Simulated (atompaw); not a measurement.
Building the PAW (atompaw) potential for C (Z = 6) (PBE, scalar-relativistic).

The input file (atompaw 4.2.0.5):

```
C 6
GGA-PBE scalarrelativistic loggrid 1500 logderivrange -3 5 201
2 2 0 0 0 0
2 0 1.75
2 1 2.25
0 0 0
c
v
v
1
2.20 1.95 1.65 2.05
y
-0.1
n
y
2.2
n
modrrkj vanderbiltortho besselshape
2 1 troulliermartins
2.20
1.15
2.20
2.20
PWSCFOUT
UPFDX 0.0125d0 UPFXMIN -7.d0 UPFZMESH 6.d0
END
```

Command:

```bash
atompaw < C.input > C.log
```

The program printed (summary file):

```
[... start of the log left out ...]
   2  1      2.2500000E+00 -3.9670385E-01

 Total energy
   Total                    :      -75.37401608695404
   Valence                  :      -17.61079515480908

 PAW parameters:
       lmax =            1
         rc =    2.2007686153889439
        irc =         1014
   rc_shape =    1.9551344985956269
    rc_vloc =    1.6492463805084752
    rc_core =    2.0590343790943506
   Vloc: Norm-conserving Troullier-Martins with l= 2;e=   1.0000E+00
   Projector type: modified RKKJ projectors + Vanderbilt ortho.
   Bessel compensation charge shape zeroed at   1.9551E+00

 Number of basis functions     4
 No.   n  nodes  l      Energy         Cp coeff         Occ
  1    2    1    0   -0.1019394E+01 -0.1031123E+01  0.1750000E+01
  2  999    2    0   -0.1000000E+00  0.7195246E-02  0.0000000E+00
  3    2    0    1   -0.3967038E+00  0.1313854E+01  0.2250000E+01
  4  999    1    1    0.2200000E+01  0.1185906E+01  0.0000000E+00

 Eigenvalues of overlap operator (in the basis of projectors):
    1       -1.93504428E-02
    2        8.73557213E-01
    3        4.54895673E+00
    4        1.73974681E+01

The overlap operator has at least one negative eigenvalue!
It might be not positive definite...
Program is stopping.
This probably means that your projectors are too similar
or that your PAW basis is incomplete.
Advice: try to change your input parameters (f.i. : reference energies).
```

The run stopped because the overlap operator built from these waves and projectors is not positive definite.

The run took about 1.2 s on one core of a shared server CPU.
